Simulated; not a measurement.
Kinetic energies: the exact non-interacting value of the Kohn-Sham orbitals and orbital-free approximations, in hartree. Species: Ag+ [Kr] 4d10; Ba+ [Xe] 6s1; Rn3+ [Hg] 6p3; Pd [Kr] 4d10; Zr30+ [Ne]. Calculated with a radial shooting solver on a logarithmic mesh with Libxc functionals: non-relativistic Kohn-Sham, PBE, spin-polarised, spherical densities, point nucleus. Every spin shell is full or empty, so the densities are truly spherical. Functionals are evaluated on that one density, not self-consistently.

functional          Ag+      Ba+     Rn3+       Pd    Zr30+
exact           5197.12  7882.87  21863.7  4937.64  2864.14
Thomas-Fermi     4917.2   7476.7    20881   4669.8   2688.0
von Weizsacker   2204.1   3157.4   7554.3   2108.8   1620.0
TF + vW          7121.3    10634    28435   6778.6   4308.1
TF + vW/9        5162.1   7827.5    21720   4904.1   2868.0
TF + vW/5        5358.0   8108.2    22392   5091.5   3012.0
LC94             5201.0   7885.7    21872   4941.1   2886.4
APBEK            5204.0   7889.4    21877   4944.1   2888.3
revAPBEK         5213.6   7902.5    21906   4953.3   2897.5
Perdew 92        5162.6   7828.2    21722   4904.5   2868.4
Thakkar          5168.9   7832.3    21692   4911.0   2876.6
LKT              6218.6   9328.8    25253   5915.7   3697.6
PG1              6000.5   9016.1    24504   5707.1   3546.1
DePristo-Kress   5193.0   7871.8    21823   4933.7   2887.4
Ernzerhof        5177.1   7847.9    21764   4918.5   2891.0

Time and hardware: 5 timed runs behind this took 0.07 to 0.25 s of wall time each (median 0.17 s), on one thread (processor not recorded).
